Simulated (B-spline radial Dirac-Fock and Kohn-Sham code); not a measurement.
X-ray lines that fill the 3d3/2 vacancy in Rf⁺

System: Rf⁺ in the configuration [Rn] 5f14 6d1 7s2 (predicted ground configuration).

Input of the calculation (task.json; shells as n, l, electrons):

```json
{"items": [{
  "Z": 104,
  "q": 1,
  "cfg": [[1, 0, 2], [2, 0, 2], [2, 1, 6], [3, 0, 2], [3, 1, 6], [3, 2, 10], [4, 0, 2], [4, 1, 6], [4, 2, 10], [4, 3, 14], [5, 0, 2], [5, 1, 6], [5, 2, 10], [5, 3, 14], [6, 0, 2], [6, 1, 6], [6, 2, 1], [7, 0, 2]],
  "A": 267,
  "rrms": 5.9532,
  "do": ["binding", "quiet", "decay"],
  "holes": ["K", "L1", "L2", "L3", "M1", "M2", "M3", "M4", "M5", "N1", "N2", "N3", "N4", "N5", "N6", "N7"]
}]}
```

Run with: `python xray_run.py task.json out`

Calculated with a radial finite-basis atomic code, using a relativistic independent-particle model: LDA orbitals of the hole state, radiative multipoles to third order, Auger rates from the Coulomb interaction with a continuum orbital, Dirac-Fock energies.

```
 line  multipole  energy (eV)  width (meV)  share (%)
M4-N2         E1       3275.9         16.3       3.94
M4-N3         E1       3749.1         1.18      0.284
M4-N6         E1       4613.2          347       83.6
M4-O2         E1       4875.0         4.11      0.992
M4-O3         E1       4999.4        0.300     0.0724
M4-P2         E1       5278.4        0.731      0.176
M4-O6         E1       5310.2         45.0       10.8
```

The listed lines hold 99.9 % of the radiative rate. The radiative width is 0.415 eV in the length form and 0.418 eV in the velocity form; the two differ because the transition energies are not eigenvalue differences of the potential that gave the orbitals.
